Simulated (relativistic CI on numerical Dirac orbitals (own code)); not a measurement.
**One change at a time: Ac59+**

Base calculation: Dirac-Coulomb-Breit CI, KLI orbitals optimised for each configuration, model QED (radiative potential, 1s self-energy scaled to tabulated hydrogen-like ionisation energies), unscaled Slater integrals.

CI space (outside the closed core [Ar]): 3d¹⁰4s², 3d¹⁰4s4p, 3d¹⁰4p², 3d¹⁰4s4d, 3d¹⁰4s4f, 3d¹⁰4d², 3d¹⁰4p4d, 3d¹⁰4f², 3d¹⁰4p4f, 3d¹⁰4d4f, 3d¹⁰4s5s, 3d¹⁰4s5p, 3d¹⁰4s5d, 3d¹⁰4s5f, 3d¹⁰4s5g, 3d¹⁰4s6s, 3d¹⁰4s6p, 3d¹⁰4s6d, 3d¹⁰4s6f, 3d⁹4s²4p, 3d¹⁰4s7s, 3d⁹4s²4d, 3d⁹4s²4f, 3d⁹4s²5s, 3d⁹4s²5p, 3d⁹4s²5d. Double excitations out of closed p, d and f shells are left out; levels of such configurations are missing from the list, as are those of other unlisted configurations, and high levels can miss mixing partners. These lack a partner that the ground configuration has and come out too high: 3d⁹4s²4p, 3d⁹4s²4d, 3d⁹4s²4f, 3d⁹4s²5s, 3d⁹4s²5p.

The lowest level and the first level of each name with at least 55 % of one term (blank where a level has no safe partner in the second run):

```csv
Level,Base (eV),Shift (eV)
3d¹⁰4s² ¹S0,0.000,0.000
3d¹⁰4s4p ³P°0,122.455,-0.162
3d¹⁰4s4p ³P°1,132.730,+0.498
3d¹⁰4p² ³P0,279.355,+0.378
3d¹⁰4s4p ³P°2,390.097,-0.119
3d¹⁰4s4p ¹P°1,412.480,+1.673
3d¹⁰4p² ³P1,538.003,-0.079
3d¹⁰4p² ¹D2,539.681,+4.315
3d¹⁰4s4d ³D1,603.012,
3d¹⁰4s4d ³D2,609.319,
3d¹⁰4s4d ³D3,658.075,
3d¹⁰4s4d ¹D2,669.216,
3d¹⁰4p4d ³F°2,731.787,
3d¹⁰4p² ³P2,809.603,-1.126
```

At this charge energies of transitions that change n are usually good to better than 1 %, and those within a shell (Δn = 0) to a few per cent.

One thing was changed in a second run, which moved the levels as shown. Which?
A. only the first 3 configurations
B. QED terms removed
C. valence Slater integrals scaled by 0.9
D. non-relativistic limit
E. Breit term removed

A. Only the first 3 configurations. With fewer configurations the levels that remain lose their mixing partners.

LS names give the leading component of a level, which can be under half, so a name can repeat, a term be missing and a line seem to break the LS rules.

Time and hardware: of two timed runs behind this, the shorter took 0.08 s of wall time and the longer 1.6 s, on one thread of Arm Neoverse V2. The hosts were shared, so the times are rough.
